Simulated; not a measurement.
Input file:

```yaml
crystal:
  lattice:
    - [10.86, 0.0, 0.0]
    - [0.0, 10.86, 0.0]
    - [0.0, 0.0, 10.86]
  atoms:
    - { symbol: Si, position: [0.5, 0.0, 0.0] }
    - { symbol: Al, position: [0.75, 0.25, 0.0] }
    - { symbol: Si, position: [0.875, 0.375, 0.125] }
    - { symbol: Si, position: [0.75, 0.0, 0.25] }
    - { symbol: Si, position: [0.875, 0.125, 0.375] }
    - { symbol: Si, position: [0.0, 0.0, 0.0] }
    - { symbol: Si, position: [0.125, 0.125, 0.125] }
    - { symbol: Si, position: [0.25, 0.25, 0.0] }
    - { symbol: Si, position: [0.375, 0.375, 0.125] }
    - { symbol: Si, position: [0.5, 0.5, 0.0] }
    - { symbol: Si, position: [0.625, 0.625, 0.125] }
    - { symbol: Si, position: [0.75, 0.75, 0.0] }
    - { symbol: Si, position: [0.875, 0.875, 0.125] }
    - { symbol: Si, position: [0.25, 0.0, 0.25] }
    - { symbol: Si, position: [0.375, 0.125, 0.375] }
    - { symbol: Si, position: [0.5, 0.25, 0.25] }
    - { symbol: Si, position: [0.625, 0.375, 0.375] }
    - { symbol: Si, position: [0.75, 0.5, 0.25] }
    - { symbol: Si, position: [0.875, 0.625, 0.375] }
    - { symbol: Si, position: [0.5, 0.0, 0.5] }
    - { symbol: Si, position: [0.625, 0.125, 0.625] }
    - { symbol: Si, position: [0.75, 0.25, 0.5] }
    - { symbol: Si, position: [0.875, 0.375, 0.625] }
    - { symbol: Si, position: [0.75, 0.0, 0.75] }
    - { symbol: Si, position: [0.875, 0.125, 0.875] }
    - { symbol: Si, position: [0.0, 0.5, 0.0] }
    - { symbol: Si, position: [0.125, 0.625, 0.125] }
    - { symbol: Si, position: [0.25, 0.75, 0.0] }
    - { symbol: Si, position: [0.375, 0.875, 0.125] }
    - { symbol: Si, position: [0.0, 0.25, 0.25] }
    - { symbol: Si, position: [0.125, 0.375, 0.375] }
    - { symbol: Si, position: [0.25, 0.5, 0.25] }
    - { symbol: Si, position: [0.375, 0.625, 0.375] }
    - { symbol: Si, position: [0.5, 0.75, 0.25] }
    - { symbol: Si, position: [0.625, 0.875, 0.375] }
    - { symbol: Si, position: [0.0, 0.0, 0.5] }
    - { symbol: Si, position: [0.125, 0.125, 0.625] }
    - { symbol: Si, position: [0.25, 0.25, 0.5] }
    - { symbol: Si, position: [0.375, 0.375, 0.625] }
    - { symbol: Si, position: [0.5, 0.5, 0.5] }
    - { symbol: Si, position: [0.625, 0.625, 0.625] }
    - { symbol: Si, position: [0.75, 0.75, 0.5] }
    - { symbol: Si, position: [0.875, 0.875, 0.625] }
    - { symbol: Si, position: [0.25, 0.0, 0.75] }
    - { symbol: Si, position: [0.375, 0.125, 0.875] }
    - { symbol: Si, position: [0.5, 0.25, 0.75] }
    - { symbol: Si, position: [0.625, 0.375, 0.875] }
    - { symbol: Si, position: [0.75, 0.5, 0.75] }
    - { symbol: Si, position: [0.875, 0.625, 0.875] }
    - { symbol: Si, position: [0.0, 0.75, 0.25] }
    - { symbol: Si, position: [0.125, 0.875, 0.375] }
    - { symbol: Si, position: [0.0, 0.5, 0.5] }
    - { symbol: Si, position: [0.125, 0.625, 0.625] }
    - { symbol: Si, position: [0.25, 0.75, 0.5] }
    - { symbol: Si, position: [0.375, 0.875, 0.625] }
    - { symbol: Si, position: [0.0, 0.25, 0.75] }
    - { symbol: Si, position: [0.125, 0.375, 0.875] }
    - { symbol: Si, position: [0.25, 0.5, 0.75] }
    - { symbol: Si, position: [0.375, 0.625, 0.875] }
    - { symbol: Si, position: [0.5, 0.75, 0.75] }
    - { symbol: Si, position: [0.625, 0.875, 0.875] }
    - { symbol: Si, position: [0.0, 0.75, 0.75] }
    - { symbol: Si, position: [0.125, 0.875, 0.875] }
total_charge: -1
basis:
  ecutwfc: 420.0
kpoints:
  mp_grid: { grid: [1, 1, 1] }
hamiltonian:
  xc: pbe
  pseudopotentials: { kind: paw, paw: { folder: soft_1 } }
scf:
  occupations: { method: fermi_dirac, width: 0.05 }
  lower_state_search: "off"
relax:
  f_tol: 0.03
  max_steps: 60
  adjacent_minimum: "off"
```

Command:

```bash
$ dft run input.yaml --threads 4 --pin off --max-ram 10240MiB --backend cpu --events-out ev --progress --plain --runs-dir out
```

Hardware: 4 threads of Arm Neoverse V2, on a shared host.

Q: Roughly how long does this run take, and how much memory?

A: 32 s, with a peak of 1.1 GiB, for 8 ionic steps.
